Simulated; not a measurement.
The gradient vanishes at this geometry of GaF2 (point group C2v).

```xyz
3

Ga     0.5316     0.2345     0.1896
F     -0.4195     1.0351    -1.0891
F     -0.1121    -1.2696     0.8995
```
Charge 0, spin multiplicity 2.

### Question
Is this stationary point a minimum or a saddle point for PBE/def2-TZVP, unrestricted? Give the evidence from the Hessian.

### Answer
Minimum. Vibrational wavenumbers (cm⁻¹): 161, 593, 635. At this point <S²> = 0.75.
